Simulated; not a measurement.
Task: Predict a relaxed structure of cis-Si(SMe2)2F4 (C4H12F4S2Si), charge 0, singlet, at PBE-D4/def2-SVP.

Result: 
```xyz
23

Si   -0.459    0.426    0.742
S    -0.784   -1.618   -0.740
C    -2.504   -1.336   -1.250
C    -1.019   -2.877    0.547
H    -3.100   -1.049   -0.363
H    -2.909   -2.242   -1.741
H    -2.482   -0.490   -1.959
H    -1.716   -2.485    1.312
H    -1.391   -3.817    0.097
H    -0.029   -3.035    1.009
F    -0.054    1.796    1.581
S     1.639    0.824   -0.643
C     2.843    1.021    0.702
C     1.362    2.560   -1.100
H     2.414    1.686    1.475
H     3.797    1.416    0.304
H     2.991    0.015    1.133
H     1.033    3.120   -0.205
H     2.283    2.990   -1.539
H     0.545    2.557   -1.844
F    -1.857   -0.022    1.510
F     0.569   -0.625    1.544
F    -1.171    1.184   -0.570
```
 This is one stationary point.

Time and hardware: the PBE-D4/def2-SVP relaxation behind this (23 atoms in its input) took 15 s of wall time on 4 threads of Arm Neoverse V2. The host was shared, and the program was a development build.
